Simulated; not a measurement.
Species: Th XLI. Configuration: [Kr] 4d10 4f4.

Calculated with a radial shooting solver on a logarithmic mesh with Libxc functionals: Dirac Kohn-Sham, LB94 model potential, spin-unpolarised, spherical densities, finite nucleus; open shells fill j = l - 1/2 first; Fermi nuclear charge, rms radius 5.7848 fm.

Energy parts (eV):
part                   energy
kinetic             848349.24
electron-nucleus  -1707275.76
Hartree             173479.55
(The LB94 potential has no energy functional, so no total or exchange-correlation energy is given.)

Orbitals (lengths in bohr, moments of r in powers of bohr; r(max) is where P^2 peaks):
| orbital | occ. | eigenvalue (eV) | <r> | r(max) |
|---|---|---|---|---|
| 1s1/2 | 2 | -111642.3 | 0.01409 | 0.008446 |
| 2s1/2 | 2 | -22034.50 | 0.05838 | 0.05015 |
| 2p1/2 | 2 | -21325.93 | 0.04734 | 0.03593 |
| 2p3/2 | 4 | -17867.51 | 0.05730 | 0.04464 |
| 3s1/2 | 2 | -6737.862 | 0.1513 | 0.1412 |
| 3p1/2 | 2 | -6410.858 | 0.1421 | 0.1308 |
| 3p3/2 | 4 | -5611.644 | 0.1596 | 0.1479 |
| 3d3/2 | 4 | -5081.599 | 0.1378 | 0.1140 |
| 3d5/2 | 6 | -4917.172 | 0.1430 | 0.1186 |
| 4s1/2 | 2 | -2768.692 | 0.3176 | 0.3079 |
| 4p1/2 | 2 | -2622.017 | 0.3140 | 0.3028 |
| 4p3/2 | 4 | -2389.409 | 0.3440 | 0.3333 |
| 4d3/2 | 4 | -2153.536 | 0.3343 | 0.3180 |
| 4d5/2 | 6 | -2107.381 | 0.3427 | 0.3264 |
| 4f5/2 | 4 | -1815.194 | 0.3156 | 0.2673 |
| 4f7/2 | 0 | -1801.667 | 0.3193 | 0.2707 |

The highest occupied level is 4f5/2 at -1815.2 eV. The density falls to 0.001 e/bohr^3 at r = 0.99 bohr. Summed over all electrons, <r^2> = 3.242 bohr^2, which gives a Langevin (diamagnetic) susceptibility term of -2.57 x 10^-6 cm^3/mol.

The run behind this needed 0.12 s of wall time on one thread (processor not recorded).
